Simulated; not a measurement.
The same redistribution along the group B, Al, Ga, In.

Calculated with an electronic-structure code (gas phase, PBE0-D4/def2-TZVP geometries, no zero-point term in ΔE). CBS: MP2 limit from def2 TZ/QZ plus the TZ coupled-cluster correction, frozen cores. Functionals use def2-TZVPP. def2 core potentials past Kr. For Ga, Hf, In, Se outer-core shells are correlated without core-valence functions, which leaves a few kJ/mol of doubt a bond. Scalar relativity is left out up to krypton. One conformer a species, not always the lowest.

```csv
reaction,B97M-V (kJ/mol),CCSD(T)/CBS(def2) (kJ/mol)
`COB(F)F` + `C[Se][Hf]([Cl])([Cl])[Cl]` → `C[Se]B(F)F` + `C[O][Hf]([Cl])([Cl])[Cl]`,12,18
`C[O][Al]([F])[F]` + `C[Se][Hf]([Cl])([Cl])[Cl]` → `C[Se][Al]([F])[F]` + `C[O][Hf]([Cl])([Cl])[Cl]`,-49,-42
`C[O][Ga]([F])[F]` + `C[Se][Hf]([Cl])([Cl])[Cl]` → `C[Se][Ga]([F])[F]` + `C[O][Hf]([Cl])([Cl])[Cl]`,-124,-116
`C[O][In]([F])[F]` + `C[Se][Hf]([Cl])([Cl])[Cl]` → `C[Se][In]([F])[F]` + `C[O][Hf]([Cl])([Cl])[Cl]`,-162,-158
```

Largest T1 diagnostic: 0.017, for `C[O][In]([F])[F]`.

Wall times of runs on species here: CCSD(T)/def2-TZVPP single point (10 runs), 10 s to 5 min each. They ran on 2 to 4 threads of Arm Neoverse V1 or Arm Neoverse V2 (where recorded), plus one NVIDIA H100 GPU for 2 of the runs. Some shared hosts and GPUs; development build.
